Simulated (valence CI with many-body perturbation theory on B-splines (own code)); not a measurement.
Values are calculated unless marked as measured or tabulated.
## Lv⁸⁴⁺: what each term of the Hamiltonian does

Method: valence CI with perturbative core correlation (CI+MBPT): four valence electrons over a frozen Dirac-Fock core [Ar] 3d10, radial functions for each j: 11 s, 11 p, 9 d, 7 f, 5 g, 2 h, 1 i, with the one-electron correlation potential Σ1, the two-electron term Σ2, the three-electron term Σ3, Breit, model QED; selected CI, second order for the rest (own B-spline code, finite nucleus).

The last digits are not significant, and no measured levels were compared; by estimate large intervals hold to a few tenths of a per cent, small ones and those within an open d or f shell to about a per cent. The start configuration was taken from a lighter ion of the sequence.

Each rung adds one term. CI alone is the Dirac-Coulomb CI over the frozen core; QED comes last and gives the full result, which names the levels. Energies are above (4s^2 4p1/2^2) J=0 on the same rung, in eV.

Levels are named by their leading jj configuration (3d3/2^4 stands for four electrons in 3d with j = 3/2), which in mixed levels can hold well under half, so a name can repeat and another be missing.

```tsv
Level	CI alone	Σ1	Σ2	Σ3	Breit	QED	Full
(4s^2 4p1/2 4p3/2) J=1	1187.5	+1.05	+0.79	+0.04	-13.04	-0.05	1176.3
(4s^2 4p1/2 4p3/2) J=2	1194.8	+1.05	+0.72	+0.03	-13.30	-0.06	1183.2
(4s 4p1/2^2 4p3/2) J=2	1406.6	+0.68	+0.67	+0.09	-5.67	-6.57	1395.8
(4s 4p1/2^2 4p3/2) J=1	1432.4	+0.67	-0.05	+0.05	-5.82	-6.37	1420.9
(4s^2 4p1/2 4d3/2) J=2	1501.8	+0.53	+0.54	+0.05	-13.40	-2.53	1487.0
(4s^2 4p1/2 4d3/2) J=1	1539.8	+0.54	-0.95	-0.01	-12.94	-2.71	1523.8
(4s^2 4p1/2 4d5/2) J=2	1726.4	+0.87	-0.28	+0.03	-15.97	-2.16	1708.9
(4s 4p1/2^2 4d3/2) J=1	1722.7	+0.15	+0.33	+0.09	-5.31	-9.05	1708.9
(4s^2 4p1/2 4d5/2) J=3	1729.4	+0.87	-0.13	+0.02	-16.40	-2.14	1711.7
(4s 4p1/2^2 4d3/2) J=2	1731.2	+0.16	+0.27	+0.06	-5.61	-9.04	1717.1
(4s 4p1/2^2 4d5/2) J=3	1943.2	+0.50	-0.25	+0.09	-8.78	-8.61	1926.1
(4s 4p1/2^2 4d5/2) J=2	1958.1	+0.49	-0.47	+0.03	-8.39	-8.64	1941.1
(4s^2 4p1/2 4f5/2) J=3	2051.8	+0.73	-0.18	-0.12	-17.66	-2.71	2031.8
(4s^2 4p1/2 4f5/2) J=2	2065.0	+0.73	-0.25	-0.17	-17.15	-2.74	2045.4
(4s^2 4p1/2 4f7/2) J=3	2126.9	+0.99	-0.28	-0.16	-19.02	-2.54	2105.9
(4s^2 4p1/2 4f7/2) J=4	2128.3	+0.99	-0.09	-0.17	-19.67	-2.48	2106.9
(4s 4p1/2^2 4f5/2) J=2	2273.4	+0.36	-0.44	-0.10	-9.52	-9.23	2254.5
(4s 4p1/2^2 4f5/2) J=3	2277.3	+0.36	-0.37	-0.12	-9.84	-9.23	2258.1
(4s 4p1/2^2 4f7/2) J=4	2345.5	+0.62	-0.33	-0.13	-11.84	-9.01	2324.8
```

The middle columns are the shifts that each term adds.

**Question.** How does the ionisation energy move along the ladder, and which term matters most?

**Answer.** CI alone 8553.3, + Σ1 8556.3, + Σ2 8557.6, + Σ3 8557.4, + Breit 8536.1, + QED 8533.9 eV. The largest step is Breit, -21.2 eV.

Timing: the run behind this took 10 min (wall time) on one thread of AMD EPYC 7571. The host was shared with other jobs, which can slow a run.
